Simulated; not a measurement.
All-electron atom: Ac LXXII in [Ar]. All-electron calculation, Dirac Kohn-Sham, PBE, spin-unpolarised, spherical densities, point nucleus. Program: a radial shooting solver on a logarithmic mesh with Libxc functionals.

Radial electron density D(r) = 4 pi r^2 rho(r):

r (bohr),D(r) (e/bohr)
0.0008699,16.08
0.0009653,18.51
0.00108,21.50
0.001198,24.65
0.00134,28.49
0.001487,32.50
0.00165,36.97
0.001845,42.31
0.002048,47.79
0.00229,54.24
0.002541,60.74
0.002842,68.23
0.003154,75.58
0.003528,83.82
0.003914,91.64
0.004343,99.45
0.004858,107.6
0.00539,114.8
0.006029,121.7
0.00669,127.1
0.007483,131.5
0.008303,134.1
0.009287,135.2
0.01031,134.5
0.01143,132.4
0.01279,128.9
0.01419,125.1
0.01587,121.1
0.01761,118.6
0.0197,117.8
0.02186,119.6
0.02445,124.6
0.02713,131.6
0.0301,140.1
0.03367,149.0
0.03736,155.0
0.04179,156.6
0.04637,152.1
0.05186,140.2
0.05755,123.7
0.06437,102.9
0.07142,84.46
0.07925,70.28
0.08864,62.27
0.09836,61.68
0.11,65.83
0.1221,70.14
0.1365,70.91
0.1515,65.73
0.1695,54.14
0.188,40.27
0.2086,26.54
0.2334,14.64
0.259,7.285
0.2896,2.892
0.3214,1.030
0.3595,0.2752
0.3989,0.06539
0.4461,0.01081
0.495,0.001569

D(r) has 3 maxima, at r = 0.00936, 0.0408, 0.131 bohr, and minima at 0.0192, 0.0945 bohr, inside which lie 2.08, 10.50 electrons.

Cost: the calculation behind this took 0.08 s of wall time on one thread (processor not recorded).
